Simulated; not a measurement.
The gradient vanishes at this geometry of C2H3FSi (point group C3v).

```xyz
7

Si     0.5810    -0.0745     0.0111
C      2.1429    -0.2748     0.0414
F      3.4301    -0.4398     0.0662
C     -1.2703     0.1629    -0.0245
H     -1.6167     0.1422    -1.0563
H     -1.5195     1.1224     0.4252
H     -1.7475    -0.6384     0.5370
```
Charge 0, spin multiplicity 1.

Q: Is this stationary point a minimum or a saddle point for B3LYP (VWN5)/def2-TZVP, restricted? Give the evidence from the Hessian.

A: Saddle of order 2, 293i, 293i cm⁻¹. Vibrational wavenumbers (cm⁻¹): 293i, 293i, 223, 223, 569, 826, 826, 885, 1284, 1454, 1454, 1688, 3057, 3143, 3143. The lowest imaginary mode moves mainly C2, Si1, H6, H7, H5. Stepping along it and relaxing lowers the energy by 15.4 kcal/mol: the bonds are kept (that point against this one: C–Si 1.68/1.91 against 1.57/1.87 Å; sorted bond angles differing by up to 67°), and the point group is then Cs (minimum). Another start of this set ends 88.5 kcal/mol lower than the final point (bonds 1 C–C, 3 C–H, 1 C–Si, 1 F–Si; Cs).
